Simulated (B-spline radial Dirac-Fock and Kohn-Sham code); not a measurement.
**What relativity does to the binding energies of Rf⁸²⁺**

System: rutherfordium as Rf⁸²⁺, configuration 1s2 2s2 2p6 3s2 3p6 3d4 (predicted ground configuration).

Both columns are ΔSCF binding energies of the configuration average from a radial atomic solver: non-relativistic Hartree-Fock with a point nucleus, and Dirac-Fock with a finite nucleus and the Coulomb interaction alone, averaged over the two j levels with weights 2j+1.

```
shell  Hartree-Fock (eV)  Dirac-Fock (eV)  shift (eV)  shift (%)
   1s           137216.5         165196.2   +27979.70     +20.39
   2s            30018.5          38182.7    +8164.18     +27.20
   2p            29383.7          32391.1    +3007.45     +10.24
   3s            12118.2          14560.0    +2441.84     +20.15
   3p            11830.6          12893.0    +1062.42      +8.98
   3d            11403.1          11555.6     +152.52      +1.34
```

Relativity binds 1s, 2s, 2p, 3s, 3p, 3d more strongly, among those listed most of all 2s in relative terms.

Values without a named source are computed, but for edge energies of neutral atoms, which are taken from tables.
